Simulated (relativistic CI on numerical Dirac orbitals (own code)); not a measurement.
**Cm2+ (5f8) in a crystal field**

Calculated by Dirac-Coulomb-Breit CI, KLI orbitals optimised for each configuration, model QED (radiative potential, 1s self-energy scaled to tabulated hydrogen-like ionisation energies), valence Slater integrals scaled by 0.8, one configuration in a parametric crystal field (own radial code).

Field parameters in Wybourne normalisation. The field is a parameter set, without covalency.

S is read from ⟨S²⟩ = S(S + 1).

Powder χT (cm³ K mol⁻¹) by Van Vleck's formula, with temperature-independent terms:

```
                                                                Field   2 K   5 K  10 K  20 K  50 K  100 K  200 K  300 K
                D3h, B20 = 440, B40 = -660, B60 = -320, B66 = 80 cm⁻¹  9.54  9.59  9.67  9.83  10.3   10.7     11   11.1
D4h, B20 = 2720, B40 = -1320, B44 = 140, B60 = -370, B64 = -1420 cm⁻¹  9.52  9.53  9.55   9.6  9.74   9.98   10.4   10.6
```

Task: For D3h, B20 = 440, B40 = -660, B60 = -320, B66 = 80 cm⁻¹: what effective moment follows at 300 K?

Result: μ_eff = √(8χT) = 9.41 μB. The LS value g√(J(J + 1)) of the free ion's ⁷F6 level is 9.72 μB. The level holds only 76 % of that term, so intermediate coupling accounts for much of any difference.
